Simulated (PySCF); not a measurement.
This PySCF input asks for the NMR shieldings of `C1CC=C([PH+]2CC=CC2)C1`, [C$_{9}$H$_{14}$P]+; the geometry comes from GFN2-xTB.

```python
import basis_set_exchange as bse
import numpy as np
from pyscf import gto, dft
from pyscf.prop import nmr

atoms = """
C     2.805882   -0.799231   -0.311046
C     2.785155   -0.539174    0.983854
C     1.918675    0.601515    1.457436
P     0.941928    1.018556   -0.030602
C    -0.748186    0.480538    0.036584
C    -1.826877    1.238538   -0.180032
C    -3.079729    0.449434   -0.049009
C    -2.601854   -1.013395    0.023667
C    -1.103387   -0.947511    0.371062
C     1.958660    0.063876   -1.213007
H     3.402628   -1.576489   -0.757446
H     3.362544   -1.081377    1.713018
H     1.279189    0.318961    2.297481
H     2.530385    1.450921    1.777118
H     0.976414    2.368744   -0.305712
H    -1.829800    2.291257   -0.408427
H    -3.757607    0.627405   -0.883510
H    -3.606854    0.754301    0.858961
H    -3.160286   -1.585429    0.759671
H    -2.735443   -1.491604   -0.945932
H    -0.931614   -1.141908    1.432865
H    -0.513371   -1.669747   -0.195038
H     1.339450   -0.525388   -1.894946
H     2.582362    0.726972   -1.820891
"""
names = dict.fromkeys(["C", "P", "H"], "pcSseg-1")
basis = {el: gto.basis.parse(bse.get_basis(n, elements=[el], fmt="nwchem")) for el, n in names.items()}
mol = gto.M(atom=atoms, basis=basis, charge=1, verbose=0)
mf = dft.RKS(mol, xc="PBE0")
mf.grids.level = 2
mf.grids.alignment = dft.numint.BLKSIZE   # the property module wants whole blocks of grid points
mf.conv_tol = 1e-9
mf.kernel()

calc = nmr.RKS(mf)   # GIAO
C = mf.mo_coeff
Co = C[:, mf.mo_occ > 0]
resp = mf.gen_response(singlet=True, hermi=2)
def vind(x):   # induced exchange potential for any number of trial vectors
    d = np.einsum("pi,xij,qj->xpq", C, 2 * x.reshape(-1, C.shape[1], Co.shape[1]), Co, optimize=True)
    return np.einsum("xpq,pi,qj->xij", resp(d - d.transpose(0, 2, 1)), C, Co, optimize=True).ravel()
mo1, _ = nmr.rhf.solve_mo1(calc, with_cphf=vind)
sigma = calc.kernel(mo1)
for i, s in enumerate(sigma):   # ppm
    w = np.linalg.eigvalsh((s + s.T) / 2)
    print("%2d %-2s iso %8.1f  s11 %8.1f  s22 %8.1f  s33 %8.1f" % (i, mol.atom_pure_symbol(i), w.mean(), *w))
```

Problem. What does it print?

Solution. 
```
 0 C  iso     51.3  s11    -57.5  s22     70.5  s33    141.0
 1 C  iso     51.5  s11    -57.7  s22     71.5  s33    140.6
 2 C  iso    155.3  s11    128.4  s22    158.6  s33    179.0
 3 P  iso    332.6  s11    282.2  s22    353.0  s33    362.7
 4 C  iso     66.4  s11    -28.5  s22     91.2  s33    136.4
 5 C  iso     11.8  s11   -100.8  s22      1.9  s33    134.5
 6 C  iso    145.6  s11    123.9  s22    143.1  s33    169.7
 7 C  iso    160.7  s11    129.3  s22    174.4  s33    178.5
 8 C  iso    151.9  s11    125.8  s22    155.3  s33    174.7
 9 C  iso    154.1  s11    126.8  s22    157.5  s33    178.1
10 H  iso     25.2  s11     22.6  s22     25.2  s33     27.7
11 H  iso     25.2  s11     22.6  s22     25.2  s33     27.8
12 H  iso     28.4  s11     23.8  s22     27.1  s33     34.2
13 H  iso     28.1  s11     23.2  s22     25.3  s33     35.7
14 H  iso     25.1  s11     20.9  s22     22.9  s33     31.6
15 H  iso     24.1  s11     21.6  s22     23.2  s33     27.6
16 H  iso     28.6  s11     24.0  s22     26.4  s33     35.3
17 H  iso     28.6  s11     24.3  s22     26.3  s33     35.2
18 H  iso     29.1  s11     24.1  s22     27.0  s33     36.2
19 H  iso     29.3  s11     23.7  s22     27.8  s33     36.4
20 H  iso     29.0  s11     23.0  s22     29.7  s33     34.3
21 H  iso     29.2  s11     23.2  s22     30.5  s33     34.0
22 H  iso     28.4  s11     23.9  s22     27.2  s33     34.1
23 H  iso     28.1  s11     23.3  s22     25.4  s33     35.5
```

These numbers come from an equivalent density-fitted implementation of the same equations, which agrees with the script to about 0.01 ppm for H and up to a few tenths of a ppm for heavy atoms, so last digits may differ.

Problem. Turn these shieldings into chemical shifts. Chemical shifts δ = σref − σ; $^{13}$C (σref 186.93) and $^{1}$H (σref 31.72) against TMS; $^{31}$P (σref 318.38) vs H3PO4, all at this level.

Solution. Averaging equivalent atoms: C 5: 175.1; C 0/1: 135.5; C 4: 120.5; C 6: 41.4; C 8: 35.0; C 2/9: 32.2; C 7: 26.2; P 3: -14.2; H 15: 7.58; H 14: 6.58; H 10/11: 6.53; H 13/23: 3.64; H 12/22: 3.35; H 16/17: 3.15; H 20/21: 2.60; H 18/19: 2.54 ppm. Experimental scales use liquid or dissolved standards, which lie at an offset from isolated H3PO4.

Size and cost of the density-fitted run: 247 basis functions, 57 s wall time on 1 thread of an Arm Neoverse V1, shared host; peak memory 1.3 GiB.
